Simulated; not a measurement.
Kinetic energies: the exact non-interacting value of the Kohn-Sham orbitals and orbital-free approximations, in hartree. Species: Lr2+ [Rn] 5f14 7s1; Am [Rn] 5f7 7s2; No+ [Rn] 5f14 7s1; Ti4+ [Ar]. Method: non-relativistic Kohn-Sham, PBE, spin-polarised, spherical densities, point nucleus; computed with a radial shooting solver on a logarithmic mesh with Libxc functionals. Every spin shell is full or empty, so the densities are truly spherical. Functionals are evaluated on that one density, not self-consistently.

\begin{tabular}{lrrrr}
functional & Lr2+ & Am & No+ & Ti4+ \\ \hline
exact & 33556.3 & 27694.9 & 32788.4 & 845.042 \\
Thomas-Fermi & 32133 & 26490 & 31393 & 787.06 \\
von Weizsacker & 10907 & 9252.5 & 10692 & 468.03 \\
TF + vW/9 & 33345 & 27518 & 32581 & 839.06 \\
TF + vW/5 & 34314 & 28340 & 33531 & 880.66 \\
APBEK & 33575 & 27712 & 32807 & 846.18 \\
revAPBEK & 33615 & 27746 & 32846 & 848.72 \\
Perdew 92 & 33347 & 27520 & 32583 & 839.16 \\
Thakkar & 33275 & 27470 & 32515 & 842.56 \\
LKT & 38415 & 31830 & 37553 & 1074.2 \\
PG1 & 37335 & 30913 & 36494 & 1028.8 \\
DePristo-Kress & 33491 & 27643 & 32725 & 844.80 \\
Ernzerhof & 33406 & 27570 & 32641 & 843.45 \\
\end{tabular}

Cost: 4 timed runs behind this took 0.35 to 0.87 s of wall time each, on one thread (processor not recorded).
